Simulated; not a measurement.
Start from `C=CC(N)[SeH]` and change one atom or group to get `C#CC(N)C=C`.

PBE0-D4/def2-TZVP geometries, multiplicity 1. Each molecule was computed in one conformer, which needn't be the lowest.

Scalar relativity is left out up to krypton.

| property | `C=CC(N)[SeH]` |
| --- | --- |
| HOMO–LUMO gap (ωB97M-V/def2-TZVPP) / eV | 10.30 |
| HOMO energy (B3LYP/def2-TZVPP) / eV | -6.29 |
| HOMO energy (ωB97M-V/def2-TZVPP) / eV | -8.70 |
| LUMO energy (ωB97M-V/def2-TZVPP) / eV | 1.59 |
| HOMO–LUMO gap (B3LYP/def2-TZVPP) / eV | 5.64 |
| LUMO energy (PBE0/def2-TZVPP) / eV | -0.41 |

What does the change do to each property? (An estimate is asked.)

Computed: 
| property | `C#CC(N)C=C` | shift |
| --- | --- | --- |
| HOMO–LUMO gap (ωB97M-V/def2-TZVPP) / eV | 11.58 | 1.28 |
| HOMO energy (B3LYP/def2-TZVPP) / eV | -7.00 | -0.71 |
| HOMO energy (ωB97M-V/def2-TZVPP) / eV | -9.62 | -0.92 |
| LUMO energy (ωB97M-V/def2-TZVPP) / eV | 1.96 | 0.37 |
| HOMO–LUMO gap (B3LYP/def2-TZVPP) / eV | 6.65 | 1.01 |
| LUMO energy (PBE0/def2-TZVPP) / eV | -0.11 | 0.30 |

With PBE0 the HOMO falls by 0.71 eV and the LUMO rises by 0.30 eV, so the gap widens by about 1.01 eV. PBE moves the HOMO by -0.37 eV and ωB97M-V by -0.92 eV.

B3LYP here is the variant with VWN-RPA as its local correlation; programs differ in this.

Spin–orbit coupling is left out; it splits and shifts lone-pair levels of the heavy atoms by tenths of an eV.

Positive LUMOs are unbound, so they and the gaps depend on the basis.

Wall-clock times of runs on species here (12 to 13 atoms): PBE0-D4/def2-TZVPP single point (2 runs), 1.4 to 3.1 s each; wB97M-V/def2-TZVPP single point (2 runs), 5 to 12 s each; PBE0-D4/def2-TZVP relaxation (2 runs), 19 to 41 s each. They ran on 4 threads of AMD EPYC 9B45 or Arm Neoverse V1. The hosts were shared, so the times are rough. The program was a development build.
